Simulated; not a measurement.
Values are calculated unless marked as measured or tabulated.
All-electron atom: Rf+ in [Rn] 5f14 6d1 7s2. Code: a radial shooting solver on a logarithmic mesh with Libxc functionals. Model: scalar-relativistic Kohn-Sham, LDA (Slater exchange, VWN5 correlation), spin-polarised, spherical densities, finite nucleus; open shells are filled with parallel spins first (spin-orbit coupling, left out, can overturn this in heavy ions); Fermi nuclear charge, rms radius 5.95 fm (estimated from 0.836 A^(1/3) + 0.57 fm).

Unscreened Slater integrals over Kohn-Sham orbitals (hartree). They are taken over the spin-up orbitals.

| integral | value |
|---|---|
| F0(6d,6d) | 0.37427 |
| F2(6d,6d) | 0.19373 |
| F4(6d,6d) | 0.12693 |
| F0(6d,7s) | 0.32726 |
| G2(6d,7s) | 0.13361 |
| F0(6d,5f) | 0.47773 |
| F2(6d,5f) | 0.13158 |
| F4(6d,5f) | 0.064631 |
| G1(6d,5f) | 0.059518 |
| G3(6d,5f) | 0.046597 |
| G5(6d,5f) | 0.035629 |
| F0(6d,6p) | 0.44995 |
| F2(6d,6p) | 0.20206 |
| G1(6d,6p) | 0.21455 |
| G3(6d,6p) | 0.13330 |
| F0(7s,7s) | 0.30066 |
| F0(7s,5f) | 0.38202 |
| G3(7s,5f) | 0.018529 |
| F0(7s,6p) | 0.36626 |
| G1(7s,6p) | 0.041595 |
| F0(5f,5f) | 0.96668 |
| F2(5f,5f) | 0.48089 |
| F4(5f,5f) | 0.31530 |
| F6(5f,5f) | 0.23214 |
| F0(5f,6p) | 0.71692 |
| F2(5f,6p) | 0.29933 |
| G2(5f,6p) | 0.17625 |
| G4(5f,6p) | 0.13262 |
| F0(6p,6p) | 0.61902 |
| F2(6p,6p) | 0.33779 |

Derived for the open shells (J is the average intra-shell exchange parameter used in DFT+U). 6d: Racah B = F2/49 - 5 F4/441 = 0.002515 hartree, C = 35 F4/441 = 0.01007 hartree, C/B = 4.01, F4/F2 = 0.655, J = (F2 + F4)/14 = 0.02290 hartree.

The calculation behind this took 2.7 s of wall time on one thread (processor not recorded).
